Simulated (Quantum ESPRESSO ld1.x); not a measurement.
The numbers below are computed, except where a source is named.
Re3+, 72 electrons, occupied as [Xe] 4f13.5 5d4 6s0.5 (fractional occupations, a model configuration). Level of theory: Dirac Kohn-Sham, BLYP, spin-unpolarised, spherical densities, point nucleus; open shells fill j = l - 1/2 first (ld1.x of Quantum ESPRESSO 7.5).

Normalised radial functions P(r) = r R(r) (large component), r in bohr:

r           5s1/2    5d3/2
0.001047   0.0716   0.0000
0.001408   0.0888   0.0000
0.001893   0.1090   0.0001
0.002545   0.1316   0.0001
0.00345    0.1561   0.0003
0.004638   0.1784   0.0005
0.006236   0.1943   0.0011
0.008384   0.1966   0.0022
0.01127    0.1750   0.0047
0.01528    0.1165   0.0098
0.02054    0.0170   0.0198
0.02761   -0.1167   0.0385
0.03712   -0.2488   0.0713
0.04991   -0.3087   0.1226
0.06764   -0.2084   0.1920
0.09095    0.0658   0.2547
0.1223     0.3693   0.2643
0.1644     0.4089   0.1609
0.2228    -0.0044  -0.0767
0.2995    -0.5381  -0.3282
0.4027    -0.5630  -0.3966
0.5415     0.1208  -0.1566
0.728      0.9267   0.2943
0.9866     1.1686   0.7144
1.326      0.8095   0.8694
1.783      0.3411   0.7448
2.398      0.0838   0.4688
3.224      0.0106   0.2077
4.369      0.0005   0.0559
5.874      0.0000   0.0082
7.897      0.0000   0.0005

5s1/2: eigenvalue -118.27 eV, 4 radial nodes at r = 0.0214, 0.0856, 0.222, 0.520 bohr, <r> = 1.03 bohr, 90 % of the charge inside 1.47 bohr. 5d3/2: eigenvalue -35.537 eV, 2 radial nodes at r = 0.204, 0.605 bohr, <r> = 1.62 bohr, 90 % of the charge inside 2.45 bohr.

The run behind this needed 0.76 s of wall time on one thread (processor not recorded).
